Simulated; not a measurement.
Db2+, configuration [Rn] 5f14 6d1.5 7s1.5 (fractional occupations, a model configuration). All-electron calculation, scalar-relativistic Kohn-Sham, r2SCAN, spin-unpolarised, spherical densities, finite nucleus; meta-GGA in the generalised Kohn-Sham scheme; Fermi nuclear charge, rms radius 5.96 fm (estimated from 0.836 A^(1/3) + 0.57 fm). Program: a radial shooting solver on a logarithmic mesh with Libxc functionals.

X-ray form factor f0, the Fourier transform of the density (f0(0) = 103):

sin(theta)/lambda (1/angstrom),f0 (electrons)
0.05,101.902
0.1,98.920
0.15,94.755
0.2,90.060
0.25,85.239
0.3,80.502
0.4,71.689
0.5,64.101
0.6,57.788
0.8,48.196
1,41.324
1.25,34.986
1.5,30.003
2,22.150

Run time: the run behind this needed 0.25 s on one thread of Arm Neoverse N1. The host was shared with other jobs.
